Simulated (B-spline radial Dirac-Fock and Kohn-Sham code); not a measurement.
Calculated with a radial atomic solver, using Dirac-Fock (average of configuration) total-energy differences with a finite nucleus, the Breit interaction including its frequency dependence, and self-energy and vacuum-polarisation corrections. Free atoms and ions in their tabulated ground configurations, energies from the vacuum level.

**Question.** Order these levels by binding energy, lowest first.
A. Hf²⁺ 2p1/2
B. Sg⁴⁺ 3p1/2
C. Hs⁵⁺ 3p3/2
D. Tm⁺ 2p3/2
E. Cm³⁺ 3p1/2
F. Re⁵⁺ 2p1/2

**Answer.** E (5981.2 eV), C (6766.7 eV), B (8301.4 eV), D (8655.0 eV), A (10761.7 eV), F (12034.6 eV).
